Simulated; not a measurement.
Minus the highest occupied eigenvalue as an estimate of the ionisation energy, Md20+ to Md39+. The LB94 potential has the -1/r tail that LDA and GGA lack but no energy functional. Calculated with a radial shooting solver on a logarithmic mesh with Libxc functionals: non-relativistic Kohn-Sham, LB94 model potential, spin-polarised, spherical densities, point nucleus; open shells are filled with parallel spins first (spin-orbit coupling, left out, can overturn this in heavy ions); relativity is left out, which matters for an element this heavy.

species,configuration,HOMO,-e(HOMO) (eV),<r> (bohr),"IE, NIST (eV)",kind
Md20+,[Hg] 5f1,6s down,399.45,1.12,438,theory
Md21+,[Hg],6s,423.51,1.10,462,theory
Md22+,[Xe] 4f14 5d10 6s1,6s up,445.01,1.09,486,theory
Md23+,[Xe] 4f14 5d10,5d,668.57,0.674,659,theory
Md24+,[Xe] 4f14 5d9,5d down,701.92,0.668,690,theory
Md25+,[Xe] 4f14 5d8,5d down,735.70,0.662,723,theory
Md26+,[Xe] 4f14 5d7,5d down,769.91,0.657,760,theory
Md27+,[Xe] 4f14 5d6,5d down,804.55,0.651,794,theory
Md28+,[Xe] 4f14 5d5,5d up,843.01,0.648,828,theory
Md29+,[Xe] 4f14 5d4,5d up,878.38,0.643,885,theory
Md30+,[Xe] 4f14 5d3,5d up,914.16,0.637,920,theory
Md31+,[Xe] 4f14 5d2,5d up,950.33,0.632,958,theory
Md32+,[Xe] 4f14 5d1,5d up,986.93,0.627,994,theory
Md33+,[Xe] 4f14,5p,1146.8,0.605,1160,theory
Md34+,[Kr] 4d10 4f14 5s2 5p5,5p down,1185.2,0.601,1210,theory
Md35+,[Kr] 4d10 4f14 5s2 5p4,5p down,1224.0,0.596,1250,theory
Md36+,[Kr] 4d10 4f14 5s2 5p3,5p up,1265.1,0.595,1290,theory
Md37+,[Kr] 4d10 4f14 5s2 5p2,5p up,1304.4,0.591,1430,theory
Md38+,[Kr] 4d10 4f14 5s2 5p1,5p up,1344.1,0.586,1480,theory
Md39+,[Kr] 4d10 4f14 5s2,5s,1453.9,0.576,1620,theory

Reference values: NIST Atomic Spectra Database (exp. = measured, semi-emp. = semi-empirical, theory = theoretical value adopted there). Relativity is left out here, which matters for elements this heavy. Open shells are spherical and high-spin; term and fine-structure splittings are not resolved. For the highly charged ions the gap to NIST does not measure LB94 alone. Relativity, which these runs lack, binds the s electron of Md39+ more strongly by about 37 eV (Dirac minus Schroedinger energy of a one-electron ion with the same level; inner penetration adds to it), while NIST minus -e(HOMO) is 166.11 eV. Steps in the NIST column where removal passes from j = l + 1/2 to j = l - 1/2 have no counterpart in these runs.

Timing: 20 timed runs behind this took 0.18 to 0.39 s of wall time each (median 0.22 s), on one thread (processor not recorded).
